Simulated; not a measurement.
Consider the formal exchange of groups at a Zn–Br bond: `[ZnH][Br]` + `[F][GaH2]` → `[F][GaH][ZnH]` + HBr.

Program: an electronic-structure code. Geometries: PBE0-D4/def2-TZVP. ΔE: electronic, gas phase. CCSD(T)/CBS is the MP2 limit (def2-TZVPP, def2-QZVPP) plus CCSD(T) − MP2 in def2-TZVPP, frozen cores. Functionals use def2-TZVPP. HSE06 is defined as in plane-wave codes. For Br, Ga outer-core shells are correlated without core-valence functions, which leaves a few kJ/mol of doubt a bond. Scalar relativity is left out up to krypton.

(1) Is it downhill or uphill in electronic energy at CCSD(T)/CBS, and by how much? (Best estimate.)

(2) What do these levels give: r2SCAN-D4, B97M-V, HSE06-D4, LC-ωPBE, MP2/def2-SVP, CCSD/CBS(def2)? (Best estimate.)

Largest T1 diagnostic among the species: 0.016.

Answers

(1) Computed: Uphill: ΔE = +1.17 eV.

(2) The program gave: r2SCAN-D4 1.18, B97M-V 1.18, HSE06-D4 1.11, LC-ωPBE 1.20, MP2/def2-SVP 1.22, CCSD/CBS(def2) 1.20 eV.

From BLYP to BHLYP (50 % exact exchange), in def2-TZVPP and without D4, ΔE moves by +0.21 eV. At CCSD(T), def2-SVP lies −0.07 eV from the extrapolated value and def2-TZVPP −0.02 eV. Leaving LDA and LC-ωPBE aside and taking each functional with its dispersion term where it has one, the values, not all of them listed here, spread over 0.22 eV, from BLYP-D4 to PBE-QIDH. LDA lies +0.04 eV from PBE without D4.

Wall-clock times of runs on species here (2 to 5 atoms): CCSD(T)/def2-SVP single point (2 runs), 0.45 to 2.3 s each; PBE0-D4/def2-TZVPP single point (4 runs), 0.5 to 2.8 s each; B97M-V/def2-TZVPP single point (4 runs), 1.4 to 8 s each; PBE0-D4/def2-TZVP vibrational analysis (3 runs), 3.5 to 61 s each. They ran on 2 threads of AMD EPYC 7R13 or Arm Neoverse V2 (where recorded). Some hosts were shared with other jobs. The program was a development build.
